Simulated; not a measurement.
Gas-phase electronic energies from the program, PBE0-D4/def2-TZVP geometries. CBS: MP2 limit from def2 TZ/QZ plus the TZ coupled-cluster correction, frozen cores. DFT in def2-TZVPP. B3LYP here is the variant with VWN-RPA as its local correlation; programs differ in this. def2 core potentials past Kr. For Sn outer-core shells are correlated without core-valence functions, which leaves a few kJ/mol of doubt a bond. One conformer a species, not always the lowest.

Consider the ligand exchange at a B–C bond: `B[CH2][SnH2][F]` + `C=C(O)[SiH3]` → `BOC(=C)[SiH3]` + `[CH3][SnH2][F]`.

```json
{"level": "B3LYP-D4", "ΔE (kJ/mol)": "-117.1"}
{"level": "ωB97X-V", "ΔE (kJ/mol)": "-115.1"}
{"level": "r2SCAN", "ΔE (kJ/mol)": "-108.8"}
{"level": "PBE0", "ΔE (kJ/mol)": "-107.4"}
{"level": "B3LYP", "ΔE (kJ/mol)": "-116.4"}
{"level": "CCSD/def2-TZVPP", "ΔE (kJ/mol)": "-116.5"}
{"level": "HF/def2-QZVPP", "ΔE (kJ/mol)": "-125.0"}
{"level": "HF/CBS(def2)", "ΔE (kJ/mol)": "-125.0"}
```

Q: What does CCSD(T)/CBS give? (An estimate is asked.)

A: the program gave: -112.4 kJ/mol. The listed levels differ from it by -4.7, -2.7, 3.6, 5.0, -4.0, -4.1, -12.6, -12.6 kJ/mol.

Largest T1 diagnostic among the species: 0.014.

In def2-TZVPP, CCSD(T) changes the Hartree–Fock value by +9.6 kJ/mol (the triples alone add +1.1 kJ/mol) and MP2 changes it by +11.4 kJ/mol.

CCSD(T)/CBS has its own doubt, a few kJ/mol and more with outer-core shells, so smaller differences from it don't rank the levels.

Wall-clock times of runs on species here (8 to 12 atoms): PBE0-D4/def2-TZVPP single point (4 runs), 1.4 to 2.8 s each on 2 to 4 threads; PBE0-D4/def2-TZVP vibrational analysis (2 runs), 89 s to 2.1 min each on 2 threads. They ran on various AMD EPYC, Arm Neoverse and Intel Xeon processors (where recorded). Some hosts were shared, and the program was a development build.
